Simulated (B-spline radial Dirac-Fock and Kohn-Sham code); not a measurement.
Magnetic form factor of the 4f shell of Am⁴³⁺

System: the Am⁴³⁺ ion, [Kr] 4d10 4f6.

Model: configuration-average Dirac-Fock orbitals. Program: an atomic code on a B-spline grid. ⟨j_K⟩ is the integral of the 4f radial density with the spherical Bessel function j_K(4πsr), s = sin θ/λ.

```
s (Å⁻¹)    ⟨j0⟩    ⟨j2⟩    ⟨j4⟩    ⟨j6⟩
      0  1.0000  0.0000  0.0000  0.0000
   0.05  0.9982  0.0007  0.0000  0.0000
    0.1  0.9927  0.0029  0.0000  0.0000
   0.15  0.9837  0.0065  0.0000  0.0000
    0.2  0.9711  0.0115  0.0001  0.0000
   0.25  0.9552  0.0177  0.0001  0.0000
    0.3  0.9361  0.0252  0.0003  0.0000
   0.35  0.9140  0.0338  0.0005  0.0000
    0.4  0.8892  0.0433  0.0008  0.0000
   0.45  0.8618  0.0536  0.0012  0.0000
    0.5  0.8321  0.0647  0.0018  0.0000
    0.6  0.7669  0.0882  0.0036  0.0001
    0.7  0.6961  0.1127  0.0063  0.0002
    0.8  0.6220  0.1370  0.0100  0.0005
    0.9  0.5466  0.1599  0.0148  0.0009
      1  0.4723  0.1805  0.0208  0.0015
    1.1  0.4005  0.1980  0.0278  0.0024
    1.2  0.3329  0.2121  0.0357  0.0037
    1.4  0.2140  0.2286  0.0534  0.0074
    1.6  0.1201  0.2301  0.0718  0.0130
```

Radial moments of the shell: ⟨r²⟩ = 0.09935, ⟨r⁴⟩ = 0.01576, ⟨r⁶⟩ = 0.003665 in powers of bohr.

Values without a named source are computed, but for edge energies of neutral atoms, which are taken from tables.
